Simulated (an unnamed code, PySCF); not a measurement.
Process, species as SMILES: COBOC → COB[O] + [CH3] (CH3) (the C-O bond at the site shown breaks; other sites are not compared here)
Structures are relaxed separately at B3LYP-D3(BJ)/def2-TZVP in the unnamed code, one conformer each, not searched for the lowest. Frequencies are from the unnamed code or PySCF.

Quantity: bond dissociation energy (enthalpy at 298 K, with B3LYP-D3(BJ) rigid-rotor harmonic-oscillator terms), in kcal/mol. Valence correlation only, unless marked. UHF or UKS for open shells. No spin-orbit coupling. Non-relativistic. CBS marks a two-point X^-3 extrapolation of the correlation energy; Hartree-Fock from the larger set. [CCSD(T)-MP2]/basis is that difference in the basis named.

```tsv
level	program	bond dissociation energy (kcal/mol)
HF/6-31G	unnamed code	47.7
BHLYP-D4/def2-TZVPD	unnamed code + dftd4	80.2
```

Problem. Predict the RI-MP2/CBS(cc-pVTZ,cc-pVQZ)+[CCSD(T)-MP2]/cc-pVTZ result (unnamed code).

Solution. 90.4 kcal/mol, so BHLYP-D4/def2-TZVPD differs from it by -10.2 kcal/mol.
